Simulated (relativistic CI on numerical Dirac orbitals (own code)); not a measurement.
# Radial parameters of Sg LXXIX

These numbers are calculated, not measured: Dirac-Coulomb-Breit CI, separate exchange-only KLI orbitals for each configuration, model QED (radiative potential, 1s self-energy scaled to tabulated hydrogen-like ionisation energies), unscaled Slater integrals (own radial code, finite nucleus).

Slater integrals F^k, G^k are unscaled and averaged over j, outside the closed core [Ne] 3s2; ζ comes from projecting the Hamiltonian with its Breit term on Σ l·s of the shell.

- 3p⁶3d⁹4s: ζ(3d) = 1.1832e+06, G^2(3d,4s) = 110920 cm⁻¹; <r>(3d) = 0.1114, <r^2>(3d) = 0.01442, <r>(4s) = 0.2267, <r^2>(4s) = 0.05819 (bohr units).
- 3p⁶3d⁹4p: ζ(3d) = 1.1836e+06, F^2(3d,4p) = 317110, G^1(3d,4p) = 101880, G^3(3d,4p) = 104000, ζ(4p) = 3.8779e+06 cm⁻¹; <r>(3d) = 0.1114, <r^2>(3d) = 0.01442, <r>(4p) = 0.2391, <r^2>(4p) = 0.0653 (bohr units).
- 3p⁶3d⁹4d: ζ(3d) = 1.1834e+06, F^2(3d,4d) = 334610, F^4(3d,4d) = 173200, G^0(3d,4d) = 103090, G^2(3d,4d) = 134870, G^4(3d,4d) = 107570, ζ(4d) = 440980 cm⁻¹; <r>(3d) = 0.1114, <r^2>(3d) = 0.01442, <r>(4d) = 0.2378, <r^2>(4d) = 0.06492 (bohr units).

Averages of the first 10 configurations, taken without configuration mixing, which lowers the lowest level and can move excited configurations by several eV; other configurations of the list can lie among them:

```json
{"Configuration": "3p⁶3d¹⁰", "Parity": "even", "States": "1", "Average energy above the lowest level (eV)": "0.7"}
{"Configuration": "3p⁶3d⁹4s", "Parity": "even", "States": "20", "Average energy above the lowest level (eV)": "3745.7"}
{"Configuration": "3p⁶3d⁹4p", "Parity": "odd", "States": "60", "Average energy above the lowest level (eV)": "4413.9"}
{"Configuration": "3p⁶3d⁹4d", "Parity": "even", "States": "100", "Average energy above the lowest level (eV)": "4993.1"}
{"Configuration": "3p⁵3d¹⁰4s", "Parity": "odd", "States": "12", "Average energy above the lowest level (eV)": "5265.2"}
{"Configuration": "3p⁶3d⁹4f", "Parity": "odd", "States": "140", "Average energy above the lowest level (eV)": "5332.4"}
{"Configuration": "3p⁶3d⁸4s²", "Parity": "even", "States": "45", "Average energy above the lowest level (eV)": "7546.0"}
{"Configuration": "3p⁵3d¹⁰4p", "Parity": "even", "States": "36", "Average energy above the lowest level (eV)": "5933.9"}
{"Configuration": "3p⁶3d⁸4s4p", "Parity": "odd", "States": "540", "Average energy above the lowest level (eV)": "8204.5"}
{"Configuration": "3p⁵3d¹⁰4d", "Parity": "odd", "States": "60", "Average energy above the lowest level (eV)": "6511.8"}
```

Timing: the run behind this took 2 s of wall time on one thread (processor not recorded).
